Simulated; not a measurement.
`[SiH3][GeH2][SiH3]` + `C#COC(C)O` → `C#[C][GeH2][SiH3]` + `CC(O)O[SiH3]`  (formal exchange of groups at a Ge–Si bond)

Gas-phase electronic energies from the program, PBE0-D4/def2-TZVP geometries. CBS: MP2 limit from def2 TZ/QZ plus the TZ coupled-cluster correction, frozen cores. Functionals use def2-TZVPP. B3LYP here is the variant with VWN-RPA as its local correlation; programs differ in this. For Ge outer-core shells are correlated without core-valence functions, which leaves a few kJ/mol of doubt a bond. Scalar relativity is left out up to krypton. Each species was taken in one conformer, which may not be the lowest.

```csv
level,ΔE (kcal/mol)
B3LYP-D4,-35.7
ωB97X-V,-36.4
B2PLYP,-38.5
CCSD/def2-TZVPP,-40.4
CCSD(T)/def2-TZVPP,-39.8
HF/def2-QZVPP,-43.4
SCS-MP2/def2-QZVPP,-43.1
CCSD/CBS(def2),-40.5
```

(1) What does CCSD(T)/CBS give? (An estimate is asked.)

Largest T1 diagnostic among the species: 0.013.

Results:

(1) The calculation gave: -39.8 kcal/mol. The listed levels differ from it by 4.1, 3.4, 1.3, -0.6, 0.0, -3.6, -3.3, -0.7 kcal/mol.

In def2-TZVPP, CCSD(T) changes the Hartree–Fock value by +3.2 kcal/mol (the triples alone add +0.7 kcal/mol) and MP2 changes it by +1.0 kcal/mol. From PBE to PBE0 (25 % exact exchange), in def2-TZVPP and without D4, ΔE moves by −2.5 kcal/mol.

CCSD(T)/CBS has its own doubt, a few kJ/mol and more with outer-core shells, so smaller differences from it don't rank the levels.

Wall times of runs on species here (10 to 13 atoms): PBE0-D4/def2-TZVPP single point (4 runs), 2.9 to 3.3 s each; wB97X-V/def2-TZVPP single point (4 runs), 7.5 to 9 s each; MP2/def2-QZVPP single point (4 runs), 21 to 31 s each; PBE0-D4/def2-TZVP vibrational analysis (2 runs), 2.2 to 6.3 min each. They ran on 4 threads of Arm Neoverse V1 or Arm Neoverse V2 (where recorded). Some hosts were shared, and the program was a development build.
